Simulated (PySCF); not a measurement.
H$_{4}$Cl$_{2}$Ga$_{2}$, singlet, at a GFN2-xTB geometry (such geometries of metal compounds can be far from the true shape); PySCF with DF-HF/pcseg-2.

PySCF was given this input:
```python
from pyscf import gto, scf

mol = gto.M(
    atom='''
Ga    1.628237   -0.000363   -0.006191
Ga   -1.628237    0.000363    0.006191
Cl    0.000328    1.601139   -0.007613
H     2.365932    0.005961    1.355744
H     2.355551   -0.007014   -1.373697
Cl   -0.000328   -1.601139    0.007613
H    -2.355551    0.007014    1.373697
H    -2.365932   -0.005961   -1.355744
''',
    basis='pcseg-2',
    charge=0,
    spin=0,
    verbose=4,
)

mf = scf.RHF(mol)
mf = mf.density_fit(auxbasis='def2-universal-jkfit')
mf.kernel()
```

Problem. Write the output that PySCF gives for this input, abridged.

Solution. 
```
PySCF version 2.14.0

[INPUT] verbose = 4
[INPUT] num. atoms = 8
[INPUT] num. electrons = 100
[INPUT] charge = 0
[INPUT] spin (= nelec alpha-beta = 2S) = 0
[INPUT] symmetry False subgroup None
[INPUT] Mole.unit = angstrom
[INPUT] Symbol           X                Y                Z      unit          X                Y                Z       unit  Magmom
[INPUT]  1 Ga     1.628237000000  -0.000363000000  -0.006191000000 AA    3.076921995883  -0.000685970583  -0.011699294437 Bohr   0.0
[INPUT]  2 Ga    -1.628237000000   0.000363000000   0.006191000000 AA   -3.076921995883   0.000685970583   0.011699294437 Bohr   0.0
[INPUT]  3 Cl     0.000328000000   1.601139000000  -0.007613000000 AA    0.000619830169   3.025714197360  -0.014386484986 Bohr   0.0
[INPUT]  4 H      2.365932000000   0.005961000000   1.355744000000 AA    4.470963509344   0.011264657429   2.561984855022 Bohr   0.0
[INPUT]  5 H      2.355551000000  -0.007014000000  -1.373697000000 AA    4.451346262445  -0.013254539038  -2.595911108137 Bohr   0.0
[INPUT]  6 Cl    -0.000328000000  -1.601139000000   0.007613000000 AA   -0.000619830169  -3.025714197360   0.014386484986 Bohr   0.0
[INPUT]  7 H     -2.355551000000   0.007014000000   1.373697000000 AA   -4.451346262445   0.013254539038   2.595911108137 Bohr   0.0
[INPUT]  8 H     -2.365932000000  -0.005961000000  -1.355744000000 AA   -4.470963509344  -0.011264657429  -2.561984855022 Bohr   0.0

nuclear repulsion = 773.893584202541
number of shells = 28
number of NR pGTOs = 430
number of NR cGTOs = 210
basis = pcseg-2
ecp = {}

******** <class 'pyscf.df.df_jk.DFRHF'> ********
method = DFRHF
initial guess = minao
damping factor = 0
level_shift factor = 0
DIIS = <class 'pyscf.scf.diis.CDIIS'>
diis_start_cycle = 1
diis_space = 8
diis_damp = 0
SCF conv_tol = 1e-09
SCF conv_tol_grad = None
SCF max_cycles = 50
direct_scf = False
Set gradient conv threshold to 3.16228e-05
Initial guess from minao.
******** <class 'pyscf.df.df.DF'> ********
auxbasis = def2-universal-jkfit
init E= -4767.13503146682
  HOMO = -0.305370134265749  LUMO = 0.0358122164882995  gap/eV = 9.28404
cycle= 1 E= -4767.9209614595  delta_E= -0.786  |g|= 0.467  |ddm|= 2.13
  HOMO = -0.433325620976687  LUMO = 0.0480142175973081  gap/eV = 13.09792
cycle= 2 E= -4767.97078180032  delta_E= -0.0498  |g|= 0.264  |ddm|= 0.644
  HOMO = -0.418811346725073  LUMO = 0.061091778812098  gap/eV = 13.05883
cycle= 3 E= -4767.98135852511  delta_E= -0.0106  |g|= 0.0366  |ddm|= 0.194
  HOMO = -0.417404954262954  LUMO = 0.0640695444556366  gap/eV = 13.10159
cycle= 4 E= -4767.98215304133  delta_E= -0.000795  |g|= 0.00763  |ddm|= 0.0796
  HOMO = -0.417870393893412  LUMO = 0.0638704242850628  gap/eV = 13.10884
cycle= 5 E= -4767.98218212967  delta_E= -2.91e-05  |g|= 0.00222  |ddm|= 0.0147
  HOMO = -0.417952911643172  LUMO = 0.0637954300708043  gap/eV = 13.10904
cycle= 6 E= -4767.98218443899  delta_E= -2.31e-06  |g|= 0.000698  |ddm|= 0.00333
  HOMO = -0.417944862018493  LUMO = 0.0637895205164605  gap/eV = 13.10866
cycle= 7 E= -4767.98218483916  delta_E= -4e-07  |g|= 0.000125  |ddm|= 0.00189
  HOMO = -0.41793421419218  LUMO = 0.0637940980674167  gap/eV = 13.10850
cycle= 8 E= -4767.9821848497  delta_E= -1.05e-08  |g|= 3.94e-05  |ddm|= 0.000293
  HOMO = -0.417937574752504  LUMO = 0.0637917789723661  gap/eV = 13.10852
cycle= 9 E= -4767.98218485025  delta_E= -5.47e-10  |g|= 6.17e-06  |ddm|= 6.38e-05
  HOMO = -0.417937787166712  LUMO = 0.0637915745658686  gap/eV = 13.10852
Extra cycle  E= -4767.98218485025  delta_E= -5.46e-12  |g|= 2.28e-06  |ddm|= 1.08e-05
converged SCF energy = -4767.98218485025
```
